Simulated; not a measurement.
All-electron atom: Lv in [Rn] 5f14 6d10 7s2 7p4 (a chosen configuration; the ground configuration is not known). All-electron calculation, scalar-relativistic Kohn-Sham, LDA (Slater exchange, Perdew-Wang correlation), spin-polarised, spherical densities, finite nucleus; open shells are filled with parallel spins first (spin-orbit coupling, left out, can overturn this in heavy ions); Fermi nuclear charge, rms radius 6.12 fm (estimated from 0.836 A^(1/3) + 0.57 fm). Program: a radial shooting solver on a logarithmic mesh with Libxc functionals.

Local quantities along the radius. ELF = 1/(1 + alpha^2) is the electron localisation function; alpha = (tau - tau_W)/tau_unif compares the Pauli kinetic energy density with that of the uniform gas (summed over spins); 4 pi r^2 rho is in e/bohr. tau is taken from the large components.

| r (bohr) | ELF | alpha | 4 pi r^2 rho |
|---|---|---|---|
| 0.0008216 | 1.000 | 0.01450 | 71.45 |
| 0.0009642 | 1.000 | 0.01683 | 82.52 |
| 0.001131 | 1.000 | 0.01976 | 94.62 |
| 0.001328 | 0.999 | 0.02351 | 107.6 |
| 0.001558 | 0.999 | 0.02840 | 121.3 |
| 0.001829 | 0.999 | 0.03489 | 135.2 |
| 0.002146 | 0.998 | 0.04370 | 149.0 |
| 0.002518 | 0.997 | 0.05597 | 161.9 |
| 0.002955 | 0.995 | 0.07349 | 173.2 |
| 0.003468 | 0.990 | 0.09919 | 181.9 |
| 0.00407 | 0.981 | 0.1379 | 187.3 |
| 0.004776 | 0.962 | 0.1978 | 188.6 |
| 0.00556 | 0.924 | 0.2861 | 185.9 |
| 0.006524 | 0.844 | 0.4303 | 179.3 |
| 0.007656 | 0.704 | 0.6481 | 170.2 |
| 0.008985 | 0.530 | 0.9422 | 160.9 |
| 0.01054 | 0.391 | 1.249 | 154.7 |
| 0.01237 | 0.333 | 1.414 | 155.2 |
| 0.01452 | 0.364 | 1.323 | 164.7 |
| 0.01704 | 0.472 | 1.058 | 183.6 |
| 0.02 | 0.613 | 0.7945 | 208.4 |
| 0.02347 | 0.718 | 0.6260 | 232.0 |
| 0.02754 | 0.758 | 0.5646 | 245.5 |
| 0.03232 | 0.725 | 0.6154 | 242.9 |
| 0.03792 | 0.605 | 0.8085 | 225.5 |
| 0.0445 | 0.434 | 1.141 | 204.0 |
| 0.05222 | 0.348 | 1.369 | 194.2 |
| 0.06129 | 0.414 | 1.189 | 205.5 |
| 0.07192 | 0.578 | 0.8551 | 230.4 |
| 0.0844 | 0.685 | 0.6780 | 246.5 |
| 0.09904 | 0.663 | 0.7133 | 234.6 |
| 0.1162 | 0.500 | 0.9997 | 200.3 |
| 0.1364 | 0.349 | 1.364 | 172.9 |
| 0.1601 | 0.413 | 1.192 | 174.5 |
| 0.1878 | 0.609 | 0.8014 | 191.5 |
| 0.2204 | 0.699 | 0.6562 | 188.1 |
| 0.2587 | 0.619 | 0.7847 | 150.7 |
| 0.3035 | 0.386 | 1.261 | 105.0 |
| 0.3562 | 0.305 | 1.508 | 82.50 |
| 0.418 | 0.503 | 0.9930 | 83.01 |
| 0.4906 | 0.645 | 0.7416 | 83.46 |
| 0.5757 | 0.608 | 0.8037 | 71.20 |
| 0.6756 | 0.493 | 1.015 | 53.09 |
| 0.7928 | 0.434 | 1.142 | 38.81 |
| 0.9229 | 0.480 | 1.040 | 30.26 |
| 1.083 | 0.552 | 0.9017 | 23.63 |
| 1.271 | 0.558 | 0.8895 | 17.61 |
| 1.492 | 0.513 | 0.9745 | 12.33 |
| 1.75 | 0.467 | 1.069 | 8.277 |
| 2.054 | 0.454 | 1.097 | 5.473 |
| 2.41 | 0.479 | 1.043 | 3.612 |
| 2.829 | 0.519 | 0.9624 | 2.358 |
| 3.319 | 0.540 | 0.9233 | 1.476 |
| 3.895 | 0.507 | 0.9865 | 0.8474 |
| 4.571 | 0.397 | 1.232 | 0.4261 |
| 5.364 | 0.228 | 1.841 | 0.1801 |
| 6.295 | 0.084 | 3.302 | 0.06178 |
| 7.387 | 0.019 | 7.137 | 0.01664 |
| 8.669 | 0.003 | 18.73 | 0.003412 |
| 10.17 | 0.000 | 60.54 | 0.0005152 |

On this mesh the ELF has minima near r = 0.012, 0.052, 0.14, 0.36, 0.79, 2.1 bohr, which separate the shells, and maxima near 0.028 (0.76), 0.084 (0.69), 0.22 (0.70), 0.49 (0.65), 1.3 (0.56), 3.3 (0.54).

Run time: the run behind this took 0.46 s of wall time on one thread (processor not recorded).
